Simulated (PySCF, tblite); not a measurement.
Isomers of C6H5ClOS, one GFN2-xTB conformer each. Single-point energies are computed at PBE0/pcSseg-1 (PySCF, gas phase, no added dispersion term), electronic only.

Task: Rank them by PBE0/pcSseg-1 energy, lowest first (kJ/mol).
A. `[CH3:1][c:2]1[cH:3][s:4][c:5]([C:6](=[O:7])[Cl:8])[cH:9]1` with S4–C5–C6–O7 2°
B. `[CH3:1][c:2]1[cH:3][cH:4][s:5][c:6]1[C:7](=[O:8])[Cl:9]` with S5–C6–C7–O8 180°
C. `[CH3:1][c:2]1[cH:3][cH:4][c:5]([C:6](=[O:7])[Cl:8])[s:9]1` with C4–C5–C6–O7 180°

Result: C (0.0), B (4.0), A (4.5).

Neighbours about 10 kJ/mol apart or less (Cc1ccc(C(=O)Cl)s1 and Cc1ccsc1C(=O)Cl; Cc1ccsc1C(=O)Cl and Cc1csc(C(=O)Cl)c1) can change places with a better method, another conformer or zero-point energy. GFN2-xTB itself gives, in the same order: 3.7, 0.0, 4.9. GFN2-xTB puts Cc1ccsc1C(=O)Cl lowest instead; measured from each level's own lowest isomer, the values differ by up to 4.0 kJ/mol (Cc1ccsc1C(=O)Cl: 0.0 against 4.0).

Task: Which frontier levels, dipoles and rotational constants go with these structures?

Result: 
```tsv
SMILES	HOMO (eV, PBE0/pcSseg-1)	LUMO (eV)	dipole (D)	A, B, C (MHz)
Cc1ccc(C(=O)Cl)s1	-7.48	-2.29	5.31	3065, 708.9, 577.8
Cc1ccsc1C(=O)Cl	-7.59	-2.25	4.30	1836, 1087, 685.6
Cc1csc(C(=O)Cl)c1	-7.54	-2.33	4.96	2064, 831.2, 594.8
```

Task: What happens when harmonic zero-point energies from GFN2-xTB frequencies are added?

Result: 
```
           SMILES  ZPE (kJ/mol)  electronic (kJ/mol)  with ZPE (kJ/mol)
Cc1ccc(C(=O)Cl)s1         242.3                  0.0                0.0
  Cc1ccsc1C(=O)Cl         242.6                  4.0                4.3
Cc1csc(C(=O)Cl)c1         242.6                  4.5                4.7
```

The zero-point energies span 0.3 kJ/mol. The order is unchanged.

Wall times with 14 atoms in the input, where recorded: PBE0/pcSseg-1 NMR shielding in PySCF (3 runs), 49 to 84 s each. They ran on one thread of Arm Neoverse N1 (where recorded). Each time covers all that its run computed. Some hosts were shared, so the times are rough.
